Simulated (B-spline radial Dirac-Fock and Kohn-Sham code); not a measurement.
# Compton profile of Th³⁺

System: thorium as Th³⁺ in the configuration [Rn] 5f1.

Level of theory: the impulse approximation on Dirac-Fock densities; a B-spline atomic structure program. pz is in atomic units of momentum; subshell profiles are per electron, for a selection of subshells; open shells are spread over both j values by their weights.

| pz | J total | J 2p1/2 | J 5p1/2 | J 5f5/2 | J 6p3/2 |
| --- | --- | --- | --- | --- | --- |
| 0.6 | 8.932 | 0.0133 | 0.164 | 0.207 | 0.381 |
| 0.8 | 8.195 | 0.0133 | 0.162 | 0.205 | 0.300 |
| 1 | 7.424 | 0.0133 | 0.160 | 0.199 | 0.208 |
| 1.2 | 6.746 | 0.0133 | 0.155 | 0.188 | 0.129 |
| 1.4 | 6.211 | 0.0133 | 0.148 | 0.173 | 0.0735 |
| 1.6 | 5.802 | 0.0133 | 0.140 | 0.155 | 0.0423 |
| 1.8 | 5.475 | 0.0133 | 0.129 | 0.136 | 0.0281 |
| 2 | 5.186 | 0.0133 | 0.118 | 0.117 | 0.0235 |
| 2.5 | 4.493 | 0.0133 | 0.0856 | 0.0767 | 0.0224 |
| 3 | 3.831 | 0.0133 | 0.0561 | 0.0472 | 0.0176 |
| 4 | 2.891 | 0.0133 | 0.0207 | 0.0160 | 0.00564 |
| 5 | 2.406 | 0.0132 | 0.0119 | 0.00508 | 0.00220 |
| 7 | 1.772 | 0.0132 | 0.0102 | 0.00136 | 0.00173 |
| 10 | 1.052 | 0.0130 | 0.00281 | 0.00119 | 0.000358 |
| 15 | 0.5190 | 0.0124 | 0.00110 | 0.000444 | 0.000187 |
| 20 | 0.2965 | 0.0112 | 0.000618 | 0.000123 | 7.17e-05 |
| 30 | 0.1188 | 0.00782 | 7.72e-05 | 9.74e-06 | 1.35e-05 |
| 40 | 0.05685 | 0.00475 | 6.34e-05 | 1.05e-06 | 1.15e-05 |
| 60 | 0.01861 | 0.00152 | 2.92e-05 | < 1e-6 | 3.26e-06 |
| 100 | 0.004329 | 0.000196 | 3.68e-06 | < 1e-6 | < 1e-6 |

Task: What is the peak value J(0), and which subshell contributes most to it?

Result: J(0) = 9.900. The 6p3/2 subshell gives the largest part, 18 %.

Mean momentum ⟨p⟩ by subshell (a.u.): 1s1/2 107, 2s1/2 38.0, 2p1/2 49.4, 2p3/2 40.3, 3s1/2 18.9, 3p1/2 22.5, 3p3/2 19.8, 3d3/2 23.8, 3d5/2 22.9, 4s1/2 10.1, 4p1/2 11.3, 4p3/2 10.2, 4d3/2 11.4, 4d5/2 11.1, 4f5/2 12.0, 4f7/2 11.9, 5s1/2 4.90, 5p1/2 5.27, 5p3/2 4.75, 5d3/2 4.76, 5d5/2 4.60, 5f5/2 3.25, 5f7/2 3.18, 6s1/2 2.07, 6p1/2 2.12, 6p3/2 1.87.

Values without a named source are computed, but for edge energies of neutral atoms, which are taken from tables.
